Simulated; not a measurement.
CH5NOSeSi can be A, `N[SiH2]C(=O)[SeH]`, or B, `NC1O[SiH2][Se]1`.

Gas-phase electronic energies from the program, PBE0-D4/def2-TZVP geometries. CCSD(T)/CBS adds triple-zeta CCSD(T) − MP2 to the extrapolated MP2 energy (def2 sets, frozen cores). DFT in def2-TZVPP. For Se outer-core shells are correlated without core-valence functions, which leaves a few kJ/mol of doubt a bond. Scalar relativity is left out up to krypton. Each species was taken in one conformer, which may not be the lowest.

(1) Which isomer does CCSD(T)/CBS put lower? Give the gap. (Best estimate.)

(2) Give E(B) − E(A) in kJ/mol with ωB97M-V, B2PLYP, CCSD(T)/def2-TZVPP, PBE-D4, r2SCAN-D4, PBE0-D4, HF/def2-TZVPP. (Best estimate.)

Largest T1 diagnostic: 0.014.

Answers

(1) The program gave: B, by 68.0 kJ/mol.

(2) The program gave: ωB97M-V -67.4, B2PLYP -52.2, CCSD(T)/def2-TZVPP -63.8, PBE-D4 -50.4, r2SCAN-D4 -53.8, PBE0-D4 -70.6, HF/def2-TZVPP -59.6. None reverses the order clearly.

From PBE to PBE0 (25 % exact exchange), in def2-TZVPP and without D4, E(B) − E(A) moves by −20.7 kJ/mol. In def2-TZVPP, CCSD(T) changes the Hartree–Fock value by −4.1 kJ/mol (the triples alone add +3.1 kJ/mol) and MP2 changes it by −14.6 kJ/mol.

Wall times of runs on species here (10 atoms): PBE-D4/def2-TZVPP single point (2 runs), 2.3 to 2.4 s each; CCSD(T)/def2-TZVPP single point (2 runs), 2.4 to 3.6 min each. They ran on 4 threads of Arm Neoverse V2 or Intel Xeon Platinum 8488C. The hosts were shared, and the program was a development build.
